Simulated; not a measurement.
Species: Cl III. Configuration: [Ne] 3s1.75 3p3.25 (fractional occupations, a model configuration).

Calculated with a radial shooting solver on a logarithmic mesh with Libxc functionals: scalar-relativistic Kohn-Sham, r2SCAN, spin-unpolarised, spherical densities, finite nucleus; meta-GGA in the generalised Kohn-Sham scheme; Fermi nuclear charge, rms radius 3.3654 fm.

Energy parts (hartree):
| part | energy |
|---|---|
| total | -459.99162 |
| kinetic | 462.13013 |
| electron-nucleus | -1082.34778 |
| Hartree | 187.62443 |
| exchange-correlation | -27.39839 |

Orbitals (lengths in bohr, moments of r in powers of bohr; <r^-3> diverges for s and p1/2; r(max) is where P^2 peaks):
| orbital | occ. | eigenvalue (hartree) | <r^4> | <r^2> | r(max) | <r^-3> |
|---|---|---|---|---|---|---|
| 1s | 2 | -102.7122 | 0.0003213 | 0.01114 | 0.05948 | - |
| 2s | 2 | -10.52153 | 0.09703 | 0.2321 | 0.3610 | - |
| 2p | 6 | -8.20026 | 0.08944 | 0.2048 | 0.3018 | 102.8 |
| 3s | 1.75 | -1.68748 | 9.234 | 2.408 | 1.251 | - |
| 3p | 3.25 | -1.17667 | 14.91 | 2.985 | 1.352 | 9.704 |
| 3d | 0 | -0.48099 | 62.43 | 5.540 | 1.633 | 0.5261 |

The highest occupied level is 3p at -32.019 eV. The electron density at the nucleus is 3601 e/bohr^3 (large components only). The density falls to 0.001 e/bohr^3 at r = 3.30 bohr. Summed over all electrons, <r^2> = 15.63 bohr^2, which gives a Langevin (diamagnetic) susceptibility term of -12.4 x 10^-6 cm^3/mol.

Time and hardware: the run behind this needed 0.06 s (wall time) on one thread of Intel Xeon Platinum 8488C. The host was shared, so the time is rough.
